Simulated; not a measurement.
Reaction (formal hydrolysis of a B–S bond): `CBSCN` + H₂O → `CBO` + `NCS`

Computed with an electronic-structure code on PBE0-D4/def2-TZVP structures; ΔE is electronic, products minus reactants. CCSD(T)/CBS adds triple-zeta CCSD(T) − MP2 to the extrapolated MP2 energy (def2 sets, frozen cores). This one scheme is used for every species. Functionals use def2-TZVPP. B3LYP here is the variant with VWN-RPA as its local correlation; programs differ in this. Each species was taken in one conformer, which may not be the lowest.

(1) Is it downhill or uphill in electronic energy at CCSD(T)/CBS, and by how much? (Best estimate.)

(2) What do these levels give: r2SCAN-D4, B3LYP-D4, B2PLYP, PBE, r2SCAN, PBE0, B3LYP, HF/def2-TZVPP, MP2/def2-TZVPP, HF/def2-QZVPP, MP2/def2-QZVPP, CCSD/CBS(def2)? (An estimate is asked.)

Largest T1 diagnostic among the species: 0.013.

Answers

(1) The program gave: Downhill: ΔE = -26.5 kJ/mol.

(2) The program gave: r2SCAN-D4 -23.9, B3LYP-D4 -30.8, B2PLYP -34.7, PBE -24.2, r2SCAN -25.5, PBE0 -27.8, B3LYP -39.1, HF/def2-TZVPP -53.5, MP2/def2-TZVPP -24.8, HF/def2-QZVPP -54.5, MP2/def2-QZVPP -23.2, CCSD/CBS(def2) -31.8 kJ/mol.

The D4 term adds +8.3 kJ/mol with B3LYP and +4.7 kJ/mol with PBE0; it sums over pairs of atoms, weighted by their polarisabilities, and B3LYP, whose exchange is more repulsive, gets the larger term. In def2-TZVPP, CCSD(T) changes the Hartree–Fock value by +23.7 kJ/mol (the triples alone add +5.3 kJ/mol) and MP2 changes it by +28.7 kJ/mol. From PBE to PBE0 (25 % exact exchange), in def2-TZVPP and without D4, ΔE moves by −3.6 kJ/mol.

Wall times of runs on species here (3 to 13 atoms): CCSD(T)/def2-QZVPP single point, 1.4 s on 2 threads; B3LYP-D4/def2-TZVPP single point (4 runs), 0.25 to 4.1 s each on 2 to 4 threads; PBE0-D4/def2-TZVP relaxation (4 runs), 0.8 to 41 s each on 2 to 4 threads; PBE0-D4/def2-TZVP vibrational analysis (3 runs), 0.8 to 53 s each on 2 threads. The processor was Arm Neoverse V2 (where recorded). Some hosts were shared with other jobs. The program was a development build.
